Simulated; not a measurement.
System: AsH, net charge 0, triplet state. 
Structure (B3LYP-D3(BJ)/def2-TZVP minimum search):
```xyz
2

As     0.0000     0.0000    -0.0452
H      0.0000     0.0000     1.4904
```
Charge 0, spin multiplicity 3.

Quantity: vertical ionisation energy (to the doublet state of charge +1; each state is the SCF solution reached for its spin), in eV. Correlated levels leave the core frozen; radicals and triplets are spin-unrestricted; no spin-orbit term is included. The frozen core is the preceding noble-gas configuration, with the filled d and f shells of earlier blocks. Non-relativistic. CBS(X,Y): correlation extrapolated as X^-3; Hartree-Fock from the larger set.

| level | program | vertical ionisation energy (eV) |
|---|---|---|
| HF/aug-cc-pVTZ | unnamed code | 9.22 |

Problem. Predict the CCSD(T)/CBS(aug-cc-pVTZ,aug-cc-pVQZ) result.

Solution. 9.70 eV
